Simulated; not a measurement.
A set of 12 reactions (atomization), with CCSD(T)/CBS values in kJ/mol:

```csv
reaction,ΔE
`[SiH3][SiH]1[CH2][GeH2]1` → C• + Ge• + 8 H• + 2 Si•,3659.6
`CC=N` → 2 C• + 5 H• + N•,3089.3
`N=c1sss1` → C• + H• + N• + 3 S•,2041.4
`C[S][Zn][Cl]` → C• + Cl• + 3 H• + S• + Zn (atom),2148.3
`C=CC[Se]`• → 3 C• + 5 H• + Se•,3416.0
`C[SiH2][Se][Se]C` → 2 C• + 8 H• + 2 Se• + Si•,4378.9
`C1OCO1` → 2 C• + 4 H• + 2 O•,3132.9
`C[Si]1(Cl)[SiH2][SiH2]1` → C• + Cl• + 7 H• + 3 Si•,3846.0
`SP([SeH])BCl` → B• + Cl• + 3 H• + P• + S• + Se•,2341.0
`c1ccc2c(c1)-c1cccc3cccc-2c13` → 16 C• + 10 H•,13706.3
`C=C[SiH](F)[GeH3]` → 2 C• + F• + Ge• + 7 H• + Si•,4269.2
`CC=C([SiH3])[SiH3]` → 3 C• + 10 H• + 2 Si•,5365.4
```

Program: an electronic-structure code. Geometries: PBE0-D4/def2-TZVP. ΔE: electronic, gas phase. CCSD(T)/CBS adds triple-zeta CCSD(T) − MP2 to the extrapolated MP2 energy (def2 sets, frozen cores). This one scheme is used for every species, atoms too. DFT in def2-TZVPP. B3LYP here is the variant with VWN-RPA as its local correlation; programs differ in this. No spin–orbit coupling; open shells (•) take unrestricted orbitals. Spin–orbit coupling would lower the free atoms: a little for B, C, Cl, F, O, S, Si; clearly for Ge, Se. For Ge, Se outer-core shells are correlated without core-valence functions, so the limit isn't a true one: a few kJ/mol of doubt a bond, and 10 to 20 or more in all where bonds break to atoms. Scalar relativity is left out up to krypton. Each species was taken in one conformer, which may not be the lowest.

Give the mean, mean absolute and largest difference (level minus CCSD(T)/CBS, kJ/mol) for: PBE-D4, PBE0-D4, B3LYP-D4, ωB97X-V, r2SCAN, PBE0, HF/def2-TZVPP, MP2/def2-TZVPP, SCS-MP2/def2-TZVPP, CCSD/def2-TZVPP, SCS-MP2/def2-QZVPP, HF/CBS(def2), MP2/CBS(def2), CCSD/CBS(def2). (Best estimate.)

The program gave:
```
             level     mean  mean absolute  largest
            PBE-D4    115.6          118.6    685.9
           PBE0-D4     41.7           54.7    391.7
          B3LYP-D4      2.2           24.8    100.3
           ωB97X-V     19.7           19.7     50.5
            r2SCAN     23.9           28.7    184.3
              PBE0     15.2           51.8    302.7
     HF/def2-TZVPP  -1170.0         1170.0  -3541.0
    MP2/def2-TZVPP    -35.9           68.4    194.9
SCS-MP2/def2-TZVPP    -69.2           69.2    -99.2
   CCSD/def2-TZVPP   -190.8          190.8   -617.9
SCS-MP2/def2-QZVPP      6.1           21.5    111.2
      HF/CBS(def2)  -1164.4         1164.4  -3529.2
     MP2/CBS(def2)     78.5           82.0    512.7
    CCSD/CBS(def2)    -76.4           76.4   -300.1
```

The largest T1 diagnostic in the set is 0.017, for `N=c1sss1` (customary mark 0.02).

CCSD(T)/CBS is a level of theory with its own doubt, and the functionals carry their triple-zeta basis error, so these figures describe this set and don't rank the functionals.

Wall-clock times of runs on species here (6 to 26 atoms): PBE-D4/def2-TZVPP single point (12 runs), 1.1 to 11 s each on 2 to 11 threads, plus one NVIDIA H100 GPU for 3 of the runs; B3LYP-D4/def2-TZVPP single point (12 runs), 1.3 to 14 s each on 2 to 11 threads, plus one NVIDIA H100 GPU for 3 of the runs; wB97X-V/def2-TZVPP single point (12 runs), 2.8 to 32 s each on 2 to 11 threads, plus one NVIDIA H100 GPU for 3 of the runs; PBE0-D4/def2-TZVP relaxation (12 runs), 8 s to 2.4 min each on 2 to 11 threads, plus one NVIDIA H100 GPU for 3 of the runs; CCSD(T)/def2-TZVPP single point (11 runs), 7.5 s to 21 min each on 2 to 11 threads, plus one NVIDIA H100 GPU for 3 of the runs; CCSD(T)/def2-QZVPP single point, 2.6 min on one NVIDIA H100 GPU, with 2 threads. They ran on various AMD EPYC, Arm Neoverse and Intel Xeon processors (where recorded). Some hosts and some GPUs were shared, and the program was a development build.
